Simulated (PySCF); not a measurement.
Compound: Mo(C(OH)H)(CO)5, C6H2MoO6 (singlet state).
Bonds: Mo1–C2, Mo1–C6, Mo1–C8, Mo1–C10, Mo1–C12, Mo1–C14, C2–O3, C6–O7, C8–O9, C10–O11, C12–O13, C14–O15. Hydrogens: H4 on C2; H5 on O3.

Method: PySCF 2.14.0, PBE0-D3(BJ)/def2-SVP geometry optimisation, gas phase, def2 core potentials past Kr; density fitting, grid level 1; the optimiser is geomeTRIC in internal coordinates, started from a GFN2-xTB structure with every atom displaced at random (about 0.03 Å).

Step 0: E = -20358.6661 eV
```
atom  x, y, z in Å  |  force x, y, z in eV/Å
Mo1     0.0089   -0.1334   -0.4067   -3.527   4.241   0.209
C2     -0.0835   -0.0767    1.6452    1.104  -0.460  -1.658
O3      0.6178    0.7282    2.3273    1.776   2.290   1.409
H4     -0.5865   -0.7165    2.2874   -1.848  -1.896   1.479
H5      0.5984    0.6422    3.2941   -0.339  -0.167  -0.007
C6     -0.0745   -0.0612   -2.4045    0.652  -0.671   0.299
O7     -0.0566   -0.1090   -3.5343   -0.257   0.230  -1.744
C8      1.9675    0.0051   -0.4065   -5.763  -1.213  -0.247
O9      3.0502    0.0678   -0.3071    7.979   0.734   0.491
C10    -2.0321   -0.0864   -0.3932   -1.839  -0.500  -0.030
O11    -3.1879   -0.1190   -0.4070    1.458   0.237   0.039
C12     0.0214    1.9193   -0.3831    0.133   2.884  -0.305
O13    -0.0092    3.0814   -0.4232    0.030  -2.338   0.202
C14    -0.1338   -2.0200   -0.4017    0.844  -5.979  -0.373
O15    -0.1329   -3.1977   -0.4427   -0.401   2.609   0.237
```

**Question.** Estimate the geometry and energy of step 1. (The exact step hangs on the optimiser's Hessian estimate; all steps are aligned on step 0, rigid shifts and turns removed.)

**Answer.** E = -20359.6315 eV, largest force 1.916 eV/Å
```
atom  x, y, z in Å  |  force x, y, z in eV/Å
Mo1    -0.0249   -0.0796   -0.4267   -0.977   1.626   0.272
C2     -0.0097   -0.0570    1.6779    0.229  -0.413  -0.272
O3      0.6781    0.7214    2.4608    0.570   0.783   0.131
H4     -0.5460   -0.7795    2.3015   -0.522  -0.460   0.089
H5      0.5994    0.5316    3.4098   -0.178  -0.107  -0.149
C6     -0.1105   -0.0615   -2.4813    0.408  -0.492   0.132
O7     -0.1298   -0.1011   -3.6225   -0.128   0.178  -0.239
C8      2.0172   -0.0113   -0.3617   -1.403  -0.294  -0.090
O9      3.1410    0.0459   -0.2531    1.556   0.131   0.070
C10    -2.0819   -0.0455   -0.4494   -0.093  -0.295   0.114
O11    -3.2271   -0.0587   -0.4804    0.219   0.109   0.010
C12    -0.0345    1.9959   -0.4664    0.084   0.217  -0.060
O13    -0.0812    3.1390   -0.5247    0.035  -0.422   0.086
C14    -0.1048   -2.0791   -0.3738    0.338  -1.673  -0.173
O15    -0.1181   -3.2364   -0.3659   -0.138   1.113   0.076
```

The energy changes by -0.9655 eV. The first-order estimate −F·Δx gives -1.6970 eV and the mean of the old and new forces, exact on a quadratic surface, -0.9860 eV. The step makes an angle of 74° with the force vector and moves no atom by more than 0.160 Å.

What follows is the cost of the whole optimisation. Hardware: one thread, Intel Xeon 6975P-C (x86_64), shared host with 192 logical CPUs at a one-minute load of 118. Cost: 3.1 min wall, 1.1 GiB resident at most.
